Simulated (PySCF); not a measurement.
# Basis-set dependence of population analyses: bis(difluoroboryl)methane

Bis(difluoroboryl)methane, CH2B2F4.
Geometry (PBE0-D3(BJ)/def2-SVP, Å), atoms numbered from 1 in this order:
```
atom  x, y, z in Å
F1    -1.5063   -1.2049   -1.1100
B2    -1.2139   -0.1299   -0.4037
F3    -1.9269    0.9527   -0.6486
C4    -0.0543   -0.1265    0.6386
B5     1.2730    0.2271   -0.1011
F6     1.7447    1.4587   -0.1249
F7     1.9612   -0.6833   -0.7648
H8    -0.2560    0.6246    1.4147
H9     0.0370   -1.1356    1.0667
```

PBE0 throughout (PySCF), one geometry, spherical d and f functions. Isolated species at its PBE0-D3(BJ)/def2-SVP geometry (one conformer only). Atoms taken as equivalent share a column and are averaged.

Mulliken charges (e):

```csv
basis,functions,F1/F3/F6/F7,B2/B5,C4,H8/H9
STO-3G,37,-0.126,+0.364,-0.386,+0.081
6-31G,67,-0.283,+0.755,-0.832,+0.228
pcSseg-0,67,-0.304,+0.976,-1.326,+0.294
6-31G*,102,-0.249,+0.674,-0.785,+0.217
cc-pVDZ,108,-0.088,+0.215,-0.225,+0.073
def2-SVP,108,-0.097,+0.231,-0.267,+0.096
aug-cc-pVDZ,179,-0.385,+0.990,+0.551,-0.496
"6-311+G(2d,p)",201,-0.303,+0.867,-0.882,+0.180
def2-TZVP,229,-0.224,+0.471,-0.338,+0.145
cc-pVTZ,238,-0.179,+0.379,-0.279,+0.118
IGLO-III,265,-0.336,+0.817,-0.583,+0.147
```

IAO charges (e):

```csv
basis,functions,F1/F3/F6/F7,B2/B5,C4,H8/H9
STO-3G,37,-0.164,+0.462,-0.574,+0.152
6-31G,67,-0.294,+0.713,-0.652,+0.202
pcSseg-0,67,-0.283,+0.694,-0.653,+0.199
6-31G*,102,-0.308,+0.756,-0.656,+0.189
cc-pVDZ,108,-0.304,+0.744,-0.653,+0.191
def2-SVP,108,-0.303,+0.743,-0.652,+0.189
aug-cc-pVDZ,179,-0.312,+0.758,-0.663,+0.197
"6-311+G(2d,p)",201,-0.314,+0.765,-0.667,+0.197
def2-TZVP,229,-0.317,+0.772,-0.670,+0.196
cc-pVTZ,238,-0.316,+0.770,-0.670,+0.197
IGLO-III,265,-0.317,+0.770,-0.669,+0.197
```

Hirshfeld charges (e):

| basis | functions | F1/F3/F6/F7 | B2/B5 | C4 | H8/H9 |
| --- | --- | --- | --- | --- | --- |
| STO-3G | 37 | -0.069 | +0.202 | -0.169 | +0.019 |
| 6-31G | 67 | -0.131 | +0.299 | -0.201 | +0.063 |
| pcSseg-0 | 67 | -0.130 | +0.307 | -0.216 | +0.061 |
| 6-31G* | 102 | -0.128 | +0.296 | -0.201 | +0.059 |
| cc-pVDZ | 108 | -0.121 | +0.291 | -0.224 | +0.062 |
| def2-SVP | 108 | -0.127 | +0.305 | -0.229 | +0.063 |
| aug-cc-pVDZ | 179 | -0.135 | +0.321 | -0.231 | +0.065 |
| 6-311+G(2d,p) | 201 | -0.141 | +0.330 | -0.223 | +0.064 |
| def2-TZVP | 229 | -0.138 | +0.324 | -0.225 | +0.064 |
| cc-pVTZ | 238 | -0.135 | +0.319 | -0.227 | +0.064 |
| IGLO-III | 265 | -0.138 | +0.327 | -0.229 | +0.064 |

ESP-fitted charges (e):

| basis | functions | F1/F3/F6/F7 | B2/B5 | C4 | H8/H9 |
| --- | --- | --- | --- | --- | --- |
| STO-3G | 37 | -0.197 | +0.644 | -0.826 | +0.163 |
| 6-31G | 67 | -0.370 | +0.994 | -0.961 | +0.226 |
| pcSseg-0 | 67 | -0.380 | +1.049 | -1.056 | +0.239 |
| 6-31G* | 102 | -0.266 | +0.703 | -0.675 | +0.166 |
| cc-pVDZ | 108 | -0.270 | +0.701 | -0.649 | +0.164 |
| def2-SVP | 108 | -0.290 | +0.761 | -0.707 | +0.173 |
| aug-cc-pVDZ | 179 | -0.293 | +0.779 | -0.785 | +0.199 |
| 6-311+G(2d,p) | 201 | -0.312 | +0.840 | -0.866 | +0.217 |
| def2-TZVP | 229 | -0.306 | +0.826 | -0.854 | +0.213 |
| cc-pVTZ | 238 | -0.299 | +0.807 | -0.834 | +0.208 |
| IGLO-III | 265 | -0.304 | +0.817 | -0.834 | +0.208 |

Some averages cover members that differ in this geometry, most widely: H8/H9, Mulliken in aug-cc-pVDZ -0.517 to -0.474 e.

Problem. Which scheme is steadiest as the basis changes?

Solution. Largest range over the bases for any column: Hirshfeld 0.13 e, IAO 0.31 e, ESP-fitted 0.41 e, Mulliken 1.88 e. Hirshfeld charges move least and Mulliken charges most, counted in e. Without the minimal STO-3G basis the ranges are Hirshfeld 0.04, IAO 0.08, ESP-fitted 0.41, Mulliken 1.88 e.

Problem. How much do the charges still move between the two largest bases, cc-pVTZ and IGLO-III?

Solution. At most, over all atoms: Mulliken 0.439 e, IAO 0.001 e, Hirshfeld 0.008 e, ESP-fitted 0.010 e.

Problem. What do the same runs give for the total energy, the frontier levels and the dipole moment?

Solution. 
```csv
basis,energy (Eh),HOMO (eV),LUMO (eV),μ (D)
STO-3G,-481.3434,-5.88,3.42,0.38
6-31G,-488.0278,-10.41,-0.85,2.11
pcSseg-0,-487.0656,-10.64,-0.83,1.97
6-31G*,-488.1418,-9.96,-0.26,1.64
cc-pVDZ,-488.1743,-10.15,-0.51,1.75
def2-SVP,-487.7878,-10.25,-0.56,1.79
aug-cc-pVDZ,-488.2058,-10.39,-0.82,1.86
"6-311+G(2d,p)",-488.3191,-10.45,-0.85,1.92
def2-TZVP,-488.3697,-10.36,-0.72,1.86
cc-pVTZ,-488.3453,-10.32,-0.66,1.83
IGLO-III,-488.3791,-10.39,-0.77,1.87
```

The dipole is fixed by the density alone, so its range of 1.73 D shows that the density itself changes with the basis, not only its division among atoms.

Timing: 10 timed runs behind this (inputs of 9 atoms) took 2.7 to 19 s of wall time each (median 8.6 s), on one thread of Arm Neoverse V1 or Arm Neoverse V2. Among them: PBE0/STO-3G NMR shielding, 2.7 s; PBE0/6-31G NMR shielding, 5.1 s; PBE0/cc-pVDZ NMR shielding, 5.7 s; PBE0/aug-cc-pVDZ NMR shielding, 11 s; PBE0/def2-TZVP NMR shielding, 16 s; PBE0/IGLO-III NMR shielding, 19 s. Each time covers all that its run computed. The hosts were shared with other jobs, which can slow a run.
